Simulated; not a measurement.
Calculated with a radial shooting solver on a logarithmic mesh with Libxc functionals: scalar-relativistic Kohn-Sham, r2SCAN, spin-unpolarised, spherical densities, finite nucleus; meta-GGA in the generalised Kohn-Sham scheme; Fermi nuclear charge, rms radius of each element as measured or else 0.836 A^(1/3) + 0.57 fm. Each species is in its NIST ground configuration. Rank U4+, Pu4+, Bk4+, Es4+, Np4+, Cf4+, Am4+, No4+, Ac4+, Fm4+, Th4+, Lr4+, Md4+, Cm4+, Pa4+ by radius at which the density is 0.001 e/bohr^3 (bohr), largest first.

Answer. Ac4+ 3.52, Th4+ 3.48, Pa4+ 3.45, U4+ 3.42, Np4+ 3.38, Pu4+ 3.34, Am4+ 3.31, Cm4+ 3.27, Bk4+ 3.24, Cf4+ 3.20, Es4+ 3.17, Fm4+ 3.14, Md4+ 3.11, No4+ 3.08, Lr4+ 3.05.

Run times: 30 timed runs behind this took 0.12 to 0.16 s of wall time each (median 0.14 s), on one thread (processor not recorded).
